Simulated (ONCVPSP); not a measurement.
**Pseudopotential generation for H: ONCV, PBE, scalar-relativistic.**

ONCVPSP 4.0.1 was run on this input:

```
# ATOM AND REFERENCE CONFIGURATION
# atsym  z   nc   nv     iexc    psfile
  H 1.00    0    1        4      upf
#
#   n    l    f
    1    0    1.00
#
# PSEUDOPOTENTIAL AND OPTIMIZATION
# lmax
    1
#
#   l,   rc,      ep,       ncon, nbas, qcut
    0    1.00    0.00    4    8    5.80
    1    1.00    0.33    4    8    7.80
#
# LOCAL POTENTIAL
# lloc, lpopt,  rc(5),   dvloc0
    4    5    0.75    4.00
#
# VANDERBILT-KLEINMAN-BYLANDER PROJECTORs
# l, nproj, debl
    0    2    1.10
    1    2    2.00
#
# MODEL CORE CHARGE
# icmod, fcfact, rcfact
    0    0.00    0.00
#
# LOG DERIVATIVE ANALYSIS
# epsh1, epsh2, depsh
   -2.00    5.00    0.02
#
# OUTPUT GRID
# rlmax, drl
    6.00    0.01
#
# TEST CONFIGURATIONS
# ncnf
    1
# nvcnf
#   n    l    f
    1
    1    0    0.50
#
```

Command:

```bash
oncvpsp.x < H.dat > H.out
```

The program printed (shortened: citation, most of the input echo, consistency checks and plot data are left out):

```
ONCVPSP  (Optimized Norm-Conservinng Vanderbilt PSeudopotential)
scalar-relativistic version 4.0.1

#   n    l    f        energy (Ha)
    1    0    1.00    -2.3860194E-01

Reference configufation results
  iterations    22
  all-electron total energy (Ha)   -4.58934602D-01

Begin loop to  construct optimized pseudo wave functions
and semi-local pseudopoentials for all angular momenta

   Wellstate for l =  0  n =  2
     eigenvalue =   0.8614
     asymptotic potential =   1.3614
     half-point radius =  2.9821

Calculating optimized projector #   1

 for l=   0

    Fraction of norm inside rc  0.295243
    Optimizing pswf for qcut=   5.81 a_B^-1,  ecut=  16.85 Ha
    Residual kinetic energy error=  8.38D-04 Ha

    Energy error per electron        Cutoff
         Ha          eV             Ha
         0.01000     0.27211        8.19
         0.00100     0.02721       16.21
         0.00010     0.00272       87.47
         0.00001     0.00027      168.73

Calculating optimized projector #   2

 for l=   0

    Fraction of norm inside rc  0.172643
    Optimizing pswf for qcut=   5.81 a_B^-1,  ecut=  16.85 Ha
    Residual kinetic energy error=  1.07D-03 Ha

    Energy error per electron        Cutoff
         Ha          eV             Ha
         0.01000     0.27211        9.21
         0.00100     0.02721       17.05
         0.00010     0.00272       40.57
         0.00001     0.00027      188.01

   Wellstate for l =  1  n =  2
     eigenvalue =   0.3300
     asymptotic potential =   0.8300
     half-point radius =  4.0691

   Wellstate for l =  1  n =  3
     eigenvalue =   2.3300
     asymptotic potential =   2.8300
     half-point radius =  2.6136

Calculating optimized projector #   1

 for l=   1

    Fraction of norm inside rc  0.020377
    Optimizing pswf for qcut=   7.81 a_B^-1,  ecut=  30.51 Ha
    Residual kinetic energy error=  7.59D-07 Ha

    Energy error per electron        Cutoff
         Ha          eV             Ha
         0.01000     0.27211        1.71
         0.00100     0.02721        4.30
         0.00010     0.00272       10.53
         0.00001     0.00027       19.64

Calculating optimized projector #   2

 for l=   1

    Fraction of norm inside rc  0.104680
    Optimizing pswf for qcut=   7.81 a_B^-1,  ecut=  30.51 Ha
    Residual kinetic energy error=  9.80D-06 Ha

    Energy error per electron        Cutoff
         Ha          eV             Ha
         0.01000     0.27211        6.05
         0.00100     0.02721       11.60
         0.00010     0.00272       21.69
         0.00001     0.00027       30.43

Construct Vanderbilt / Kleinmman-Bylander projectors

B matrix Hermiticity error, ll=   0
   1   2    1.9461E-05

  Orthonormal projector coefficients -8.3232E+00 -2.9250E+00

B matrix Hermiticity error, ll=   1
   1   2    9.9420E-06

  Orthonormal projector coefficients -3.3757E+00 -7.2075E-01

Pseudoatom total energy   -0.458529

Diagnostic tests using Vanderbilt-Kleinman-Bylander pseudopotentials
  1 or more projectors used as specified by nproj input data

   l    rcore       rmatch      e in        delta e   norm test  slope test

   0   1.0028271   1.0332751  -0.2386019  -0.0000024   1.0000082   1.0003343
   0   1.0028271   1.0332751   0.8613981   0.0000008   1.0000468   1.0000468

   1   1.0028271   1.0332751   0.3300000  -0.0000017   1.0000393   1.0000393
   1   1.0028271   1.0332751   2.3300000   0.0000207   1.0000678   1.0000678

 Testing for bound ghosts
   n   l    E NL Schr. Eq   E Basis Diag.   E Cutoff

   1   0       -0.238604       -0.148293    259.12

 Testing for highly-localized positive-energy ghosts
       l    <radius>/rc     E Basis Diag.   E Cutoff

Test configuration 0

   n   l     f        eae           eps        diff
   1   0  1.0000   -0.23860194   -0.23860433   -2.39D-06

    Total energies and differences
      AE_ref= -4.58934602D-01  AE_tst= -4.58934602D-01  dif=  0.00D+00
      PS_ref= -4.58529344D-01  PS_tst= -4.58529344D-01  dif= -1.39D-15
      PSP excitation error=  1.39D-15

Test configuration 1

   n   l     f        eae           eps        diff
   1   0  0.5000   -0.46601318   -0.46573281    2.80D-04

    Total energies and differences
      AE_ref= -4.58934602D-01  AE_tst= -2.83946893D-01  dif=  1.75D-01
      PS_ref= -4.58529344D-01  PS_tst= -2.83593794D-01  dif=  1.75D-01
      PSP excitation error=  5.22D-05
```

The run took about 1.6 s on one core of a shared server CPU.
